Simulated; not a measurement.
Values are calculated unless marked as measured or tabulated.
Cr5+, configuration [Ar] 4s1 (not the ground configuration). Level of theory: scalar-relativistic Kohn-Sham, PBE, spin-polarised, spherical densities, finite nucleus; open shells are filled with parallel spins first; Fermi nuclear charge, rms radius 3.6452 fm (a radial shooting solver on a logarithmic mesh with Libxc functionals).

Unscreened Slater integrals over Kohn-Sham orbitals (cm^-1). They are taken over the spin-up orbitals.

| integral | value |
|---|---|
| F0(4s,4s) | 97829 |
| F0(4s,3p) | 122160 |
| G1(4s,3p) | 10981 |
| F0(4s,3s) | 122710 |
| G0(4s,3s) | 8056.5 |
| F0(4s,2p) | 136440 |
| G1(4s,2p) | 5010.2 |
| F0(3p,3p) | 225220 |
| F2(3p,3p) | 114080 |
| F0(3p,3s) | 228600 |
| G1(3p,3s) | 152350 |
| F0(3p,2p) | 303500 |
| F2(3p,2p) | 63241 |
| G0(3p,2p) | 25145 |
| G2(3p,2p) | 26351 |
| F0(3s,3s) | 232330 |
| F0(3s,2p) | 307410 |
| G1(3s,2p) | 26570 |
| F0(2p,2p) | 772040 |
| F2(2p,2p) | 362940 |

Run time: the calculation behind this took 0.15 s (wall time) on one thread (processor not recorded).
